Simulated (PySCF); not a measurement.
Structure problem from calculated spectra and properties.

Formula: C7H10N2.

- NMR, other nuclei: isotropic shieldings of nuclei other than C and H, by class: -42 (2 N) ppm [GIAO PBE0/pcSseg-1]
- 13C NMR: chemical shifts (computed TMS as zero) by class: 118.8 (2 C), 38.8 (1 C), 33.3 (1 C), 28.6 (3 C) ppm [GIAO PBE0/pcSseg-1]
- 1H NMR: chemical shifts (computed TMS as zero) by class: 3.01 (1 H), 1.32 (9 H) ppm [GIAO PBE0/pcSseg-1]
- Rotational structure: rotational constants A, B, C: 1.875, 1.662, 1.106 GHz [GFN2-xTB]
- Dipole: 4.75 D [PBE0/pcSseg-1]

Gas-phase values; electronic properties from PySCF, density fitting. Levels stand in brackets. Geometry: GFN2-xTB; no solvent, vibrations or thermal averaging. NMR classes are plain means over equivalent atoms (diastereotopic ones count apart unless rotation or inversion swaps them), as if these changed places fast.

Question: Propose a structure and show how it fits.

Answer: Numbering: `[CH3:1][C:2]([CH3:3])([CH3:4])[CH:5]([C:6]#[N:7])[C:8]#[N:9]`. Its formula, C7H10N2, gives 4 degrees of unsaturation: 0 rings and 4 π bonds in the structure found. 7 carbons fall into 4 classes; from least to most shielded: nitrile carbon [C6/C8] (118.8 ppm, 2 C), quaternary sp3 carbon [C2] (38.8 ppm), sp3 carbon next to a nitrile [C5] (33.3 ppm), methyl carbon [C1/C3/C4] (28.6 ppm, 3 C, up to 3.1 ppm apart in this geometry). Hydrogen classes from least to most shielded: 1 H on an sp3 carbon next to a nitrile, C5 (3.01 ppm), 9 H on 3 methyl carbons, C1/C3/C4 (1.32 ppm, a mean of values up to 0.8 ppm apart in this geometry). The other shieldings belong to: -42 ppm, nitrile nitrogen [N7/N9]. The optimised geometry has point group Cs and is an asymmetric top. Structure: tert-butylmalononitrile (`C(C(C#N)C(C)(C)C)#N`). Computed isomers that give other values at the same levels: `CCNc1ccccn1` (13C chemical shifts (computed TMS as zero) by class: 162.1 (1 C), 155.1 (1 C), 143.2 (1 C), 115.9 (1 C), 111.4 (1 C), 37.6 (1 C), 18.0 (1 C) ppm); `CN(C)c1cccnc1` (13C chemical shifts (computed TMS as zero) by class: 147.0 (1 C), 142.9 (1 C), 137.6 (1 C), 128.3 (1 C), 120.0 (1 C), 42.2 (2 C) ppm); `CN(C)c1ccccn1` (13C chemical shifts (computed TMS as zero) by class: 160.8 (1 C), 154.6 (1 C), 143.6 (1 C), 114.4 (1 C), 105.3 (1 C), 36.5 (2 C) ppm). The assignments are read from this structure; whether some other isomer fits the data as well wasn't checked.

The values belong to the conformer `[CH3:1][C:2]([CH3:3])([CH3:4])[CH:5]([C:6]#[N:7])[C:8]#[N:9]`: C1–C2–C5–C6 60°.

Cost: 4 timed runs behind this (PBE0/pcSseg-1 NMR shielding; inputs of 19 atoms) took 30 to 36 s of wall time each, on one thread (processor not recorded).
